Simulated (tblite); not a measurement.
C6H8N2.
Z-matrix (Å and degrees, GFN2-xTB geometry), rows numbered from 1:
```
C 
N   1  1.3171
N   2  1.3281  1  105.60
C   3  1.3505  2  112.37  1    -0.01
C   4  1.3802  3  106.67  2     0.03
C   5  1.4684  1  126.82  2   179.98
C   6  1.5055  5  120.15  1   144.99
C   7  1.4939  6   60.25  5   109.43
H   1  1.0715  2  120.51  3  -179.99
H   3  1.0073  2  119.90  1   179.99
H   4  1.0713  3  121.66  2   179.99
H   6  1.0834  5  113.20  1     0.00
H   7  1.0794  6  118.21  8   108.53
H   7  1.0794  6  117.65  8  -108.52
H   8  1.0793  6  117.70  7   108.49
H   8  1.0794  6  118.21  7  -108.48
```

Method: GFN2-xTB as coded in tblite; computed harmonic values from a numerical Hessian at the method's own geometry, unscaled. Against measured fundamentals such values can be off by several per cent, at times by over 20. One conformer, not necessarily the lowest.

Harmonic wavenumbers (cm⁻¹): 57.8, 166.8, 174.7, 390.6, 406.4, 547.3, 630.7, 641.2, 662.7, 771.7, 805.4, 844.1, 862.9, 900.5, 936.1, 958.5, 1017.7, 1047.7, 1067.2, 1072.4, 1085.1, 1098.9, 1126.3, 1157.0, 1173.2, 1247.6, 1253.5, 1334.4, 1386.6, 1416.4, 1437.9, 1445.3, 1490.3, 1588.5, 3048.0, 3088.3, 3088.7, 3092.4, 3110.8, 3168.5, 3177.0, 3459.8.

A = 6106, B = 1384, C = 1238 MHz; mass 108.069 u (most abundant isotopes); point group Cs, symmetry number 1.

Task: Zero-point energy?

Result: ½Σν̃ = 28718 cm⁻¹ = 343.55 kJ/mol.

Task: What is S at 500 K and 1 bar for an ideal gas of classical rigid rotors and harmonic oscillators?

Result: Translation 178.00, rotation 122.85, vibration 124.47: S = 425.3 J/(mol K).

Task: And Cp and H(500 K) − H(0)?

Result: Cp = 191.94 J/(mol K), of which vibrations give 158.68 (their classical limit is 42 R = 349.2); H(500 K) − H(0) = 52.02 kJ/mol without the zero-point energy, 35.39 from vibrations.

Task: Blend soft modes into free rotors: weight 1/[1 + (100 cm⁻¹/ν̃)⁴] for the oscillator and the rest for a rotor with moment μB/(μ + B), μ = h/(8π²ν), B = 10⁻⁴⁴ kg m². What vibrational entropy results?

Result: 117.80 J/(mol K) in place of 124.47, which changes −T·S at 500 K by +3.34 kJ/mol.

Task: What must be added to the electronic energy to get the Gibbs energy at 500 K and 1 bar?

Result: ZPE + [H(500 K) − H(0)] − T·S = 343.55 + 52.02 − 212.66 = 182.91 kJ/mol.

Task: Which modes carry the vibrational entropy at 500 K?

Result: 57.8 cm⁻¹: 23.24; 166.8 cm⁻¹: 14.50; 174.7 cm⁻¹: 14.12; 390.6 cm⁻¹: 7.77; 406.4 cm⁻¹: 7.47; 547.3 cm⁻¹: 5.35 J/(mol K); the other 36 give 52.03 together.

Task: How do the functions run with temperature in this model?

Result: 
```json
{"T (K)": "50", "S (J/(mol K))": "230.0", "Cp (J/(mol K))": "42.9", "H − H(0) (kJ/mol)": "1.86", "G − H(0) (kJ/mol)": "-9.64", "ln q(vib)": "0.23"}
{"T (K)": "100", "S (J/(mol K))": "263.2", "Cp (J/(mol K))": "53.6", "H − H(0) (kJ/mol)": "4.28", "G − H(0) (kJ/mol)": "-22.04", "ln q(vib)": "0.76"}
{"T (K)": "298.15", "S (J/(mol K))": "346.1", "Cp (J/(mol K))": "117.3", "H − H(0) (kJ/mol)": "20.42", "G − H(0) (kJ/mol)": "-82.75", "ln q(vib)": "3.27"}
{"T (K)": "373.15", "S (J/(mol K))": "375.7", "Cp (J/(mol K))": "147.6", "H − H(0) (kJ/mol)": "30.37", "G − H(0) (kJ/mol)": "-109.82", "ln q(vib)": "4.38"}
{"T (K)": "750", "S (J/(mol K))": "515.3", "Cp (J/(mol K))": "250.6", "H − H(0) (kJ/mol)": "108.00", "G − H(0) (kJ/mol)": "-278.48", "ln q(vib)": "10.85"}
{"T (K)": "1000", "S (J/(mol K))": "592.7", "Cp (J/(mol K))": "286.6", "H − H(0) (kJ/mol)": "175.47", "G − H(0) (kJ/mol)": "-417.23", "ln q(vib)": "15.22"}
```

q(vib) and H(0) count from the zero-point level.

Hindered rotation and anharmonicity are outside this model. Other conformers, if any are populated, would add a mixing term that is left out.

Time and hardware: the GFN2-xTB harmonic vibrations run behind this (16 atoms in its input) took 2 s of wall time on one thread of Intel Xeon at 2.5 GHz. The host was shared with other jobs.
